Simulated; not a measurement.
The numbers below are computed, except where a source is named.
All-electron atom: Co19+ in [He] 2s2 2p4. Code: a radial shooting solver on a logarithmic mesh with Libxc functionals. Model: Dirac Kohn-Sham, PBE, spin-unpolarised, spherical densities, point nucleus; open shells fill j = l - 1/2 first.

Unscreened Slater integrals over Kohn-Sham orbitals (eV). Large and small components are both included.

integral          value
F0(2p3/2,2p3/2)  116.21
F2(2p3/2,2p3/2)  55.364
F0(2p3/2,2p1/2)  116.99
G2(2p3/2,2p1/2)  55.285
F0(2p3/2,2s1/2)  106.72
G1(2p3/2,2s1/2)  60.846
F0(2p3/2,1s1/2)  158.07
G1(2p3/2,1s1/2)  27.972
F0(2p1/2,2p1/2)  117.78
F0(2p1/2,2s1/2)  107.29
G1(2p1/2,2s1/2)  60.612
F0(2p1/2,1s1/2)  160.59
G1(2p1/2,1s1/2)  28.476
F0(2s1/2,2s1/2)  100.67
F0(2s1/2,1s1/2)  141.48
G0(2s1/2,1s1/2)  13.772
F0(1s1/2,1s1/2)  456.56

Cost: the calculation behind this took 0.04 s of wall time on one thread (processor not recorded).
